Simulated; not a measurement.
Problem. All-electron atom: Th in [Rn] 6d1 7s2 7p1 (not the ground configuration). All-electron calculation, Dirac Kohn-Sham, PBE, spin-unpolarised, spherical densities, point nucleus; open shells fill j = l - 1/2 first. Program: a radial shooting solver on a logarithmic mesh with Libxc functionals. Some entries of the table are withheld. Estimate them.

| orbital | occ. | eigenvalue (hartree) | r(max) (bohr) | <1/r> (bohr^-1) |
|---|---|---|---|---|
| 1s1/2 | 2 | -4035.770 | 0.008434 | 118.3 |
| 2s1/2 | 2 | -747.5706 | 0.05016 | 29.75 |
| 2p1/2 | 2 | -720.1630 | 0.03601 | (1) |
| 2p3/2 | 4 | -593.9335 | 0.04469 | (2) |
| 3s1/2 | 2 | -187.3697 | 0.1414 | 10.84 |
| 3p1/2 | 2 | -174.9627 | 0.1311 | 10.74 |
| 3p3/2 | 4 | -146.0495 | 0.1484 | 8.775 |
| 3d3/2 | 4 | -126.3204 | 0.1144 | 8.678 |
| 3d5/2 | 6 | -120.3913 | 0.1190 | 8.274 |
| 4s1/2 | 2 | -47.15438 | 0.3154 | 4.639 |
| 4p1/2 | 2 | -41.61110 | 0.3116 | 4.525 |
| 4p3/2 | 4 | -34.15970 | 0.3455 | 3.850 |
| 4d3/2 | 4 | (3) | 0.3337 | 3.667 |
| 4d5/2 | 6 | (4) | 0.3436 | 3.526 |
| 4f5/2 | 6 | -12.31806 | 0.2942 | 3.248 |
| 4f7/2 | 8 | -11.96696 | 0.2986 | 3.195 |
| 5s1/2 | 2 | -10.43541 | 0.6608 | 2.037 |
| 5p1/2 | 2 | -8.32845 | 0.6821 | 1.924 |
| 5p3/2 | 4 | -6.62197 | 0.7538 | 1.677 |
| 5d3/2 | 4 | -3.54687 | 0.8216 | 1.452 |
| 5d5/2 | 6 | -3.29583 | 0.8455 | 1.401 |
| 6s1/2 | 2 | -1.75053 | 1.414 | 0.8660 |
| 6p1/2 | 2 | -1.14169 | 1.545 | 0.7680 |
| 6p3/2 | 4 | -0.85002 | 1.728 | 0.6686 |
| 7s1/2 | 2 | -0.19669 | 3.454 | 0.3210 |
| 6d3/2 | 1 | -0.17351 | 2.321 | 0.4425 |
| 6d5/2 | 0 | -0.15210 | 2.421 | 0.4207 |
| 7p1/2 | 1 | -0.08797 | 4.235 | 0.2508 |
| 7p3/2 | 0 | -0.06147 | 4.823 | 0.2167 |

Solution. 
(1) 2p1/2 <1/r> (bohr^-1): 29.64
(2) 2p3/2 <1/r> (bohr^-1): 22.21
(3) 4d3/2 eigenvalue (hartree): -25.30638
(4) 4d5/2 eigenvalue (hartree): -23.92908

Cost: the calculation behind this took 0.22 s of wall time on one thread (processor not recorded).
